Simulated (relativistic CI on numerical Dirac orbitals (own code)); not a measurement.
Radial Dirac CI calculation of Fm.

Command:

```sh
python run_levels.py task.json out
```

Input:

```
atom Fm  Z=100  charge=0  electrons=100
nucleus A=257  rms_radius_fm=5.8852
hamiltonian dirac-coulomb  breit=on  qed=on  c_scale=1
orbitals kli  potential=per-configuration
slater_scale 1
correlation none
mixing on
grid step=0.0125 r_max=970.8
scf mixing=0.4 start=green max_iterations=150 tolerance=2e-08 node_fill=0.05
configurations
  [Rn] 5f12 7s2
  [Rn] 5f12 7s 7p
  [Rn] 5f12 7p2
end
```

Output:

```
SCF 1: [Rn] 5f12 7s2
 iter      energy (Ha)   residual   last orbital (Ha)
    1    -34837.757397   2.24e+00     -0.33249
    2    -34860.428239   9.39e-01     -0.20205
    3    -34862.677534   5.64e-01     -0.26822
    4    -34863.428996   2.43e-01     -0.23973
    5    -34863.590081   5.16e-02     -0.21173
    6    -34863.583349   1.34e-02     -0.20744
    7    -34863.585393   1.16e-02     -0.20463
    8    -34863.589081   6.08e-03     -0.20319
    9    -34863.588210   6.09e-04     -0.20292
   10    -34863.588137   4.22e-05     -0.20281
   11    -34863.588134   2.63e-06     -0.20276
   12    -34863.588134   6.28e-07     -0.20276
   13    -34863.588134   5.92e-08     -0.20276
   14    -34863.588134   3.97e-08     -0.20276
   15    -34863.588134   1.45e-08     -0.20276
SCF 2: [Rn] 5f12 7s 7p
 iter      energy (Ha)   residual   last orbital (Ha)
    1    -34837.895467   2.24e+00     -0.12585
    2    -34860.429377   9.43e-01     -0.10065
    3    -34862.693683   5.35e-01     -0.10640
    4    -34863.454235   9.34e-02     -0.10638
    5    -34863.506836   3.24e-02     -0.10752
    6    -34863.500706   2.44e-02     -0.10740
    7    -34863.505727   1.11e-03     -0.10769
    8    -34863.506398   2.71e-03     -0.10776
    9    -34863.506079   5.09e-04     -0.10772
   10    -34863.505987   4.56e-05     -0.10772
   11    -34863.505997   1.25e-05     -0.10772
   12    -34863.505995   1.45e-07     -0.10772
   13    -34863.505995   3.68e-08     -0.10772
      ... 1 steps not shown
SCF 3: [Rn] 5f12 7p2
 iter      energy (Ha)   residual   last orbital (Ha)
    1    -34837.963722   2.23e+00     -0.12585
    2    -34860.351324   9.45e-01     -0.10621
    3    -34862.583698   5.28e-01     -0.11530
    4    -34863.338222   8.49e-02     -0.11921
    5    -34863.377125   2.54e-02     -0.12020
    6    -34863.372685   1.92e-02     -0.11988
    7    -34863.376979   2.64e-03     -0.12020
    8    -34863.376811   1.47e-03     -0.12018
    9    -34863.376673   3.10e-04     -0.12015
   10    -34863.376620   3.86e-06     -0.12015
   11    -34863.376622   5.52e-06     -0.12015
   12    -34863.376622   2.82e-08     -0.12015
   13    -34863.376622   1.58e-08     -0.12015
orbital energies (Ha): 5d3/2 -5.3455  5d5/2 -4.8298  6s -2.2457  6p1/2 -1.3925  6p3/2 -0.8525  5f5/2 -0.2808  5f7/2 -0.2102  7s -0.2028
configuration averages (Ha): Dirac-Coulomb, Breit, QED
  5f12 7s2                    -34863.588134   51.224455   36.670644
  5f12 7s 7p                  -34863.505995   51.224256   36.670221
  5f12 7p2                    -34863.376622   51.224012   36.669649
levels: no., configuration, term, J, E (cm-1), weight
   1 5f12 7s2               3H   6                0.0  0.93
   2 5f12 7s2               3F   4             4045.5  0.57
   3 5f12 7s2               3H   5            13248.8  0.95
   4 5f12 7s 7p             5G*  6            13731.0  0.55
   5 5f12 7s2               3F   2            14859.3  0.44
   6 5f12 7s 7p             3I*  6            15744.7  0.34
   7 5f12 7s 7p             5I*  7            15790.9  0.37
   8 5f12 7s 7p             3G*  5            16317.9  0.32
   9 5f12 7s2               3H   4            17306.6  0.37
  10 5f12 7s 7p             3G*  4            17920.4  0.25
  11 5f12 7s2               3F   3            18541.3  0.95
  12 5f12 7s 7p             5I*  8            18728.1  0.98
  13 5f12 7s 7p             5H*  7            19623.7  0.60
  14 5f12 7s 7p             3G*  5            19664.9  0.22
lowest total energy -34775.799377 Ha
end: converged
```

Against the reference input this run has: end of the grid at 970.8 bohr. The reference run ends at -34775.799377 Ha with Breit and QED terms. The change (end of the grid at 970.8 bohr) leaves the energy and the levels as they were.

With so few configurations and no correlation, terms lie too far apart (by 10 to 50 % or more near neutrality), their order can be wrong, and levels of other configurations are missing. Terms and fine structure of an open d or f shell near neutrality can be off by tens of per cent either way.

Run time about 0.92 s of CPU on one thread of Neoverse-N1 (shared host).
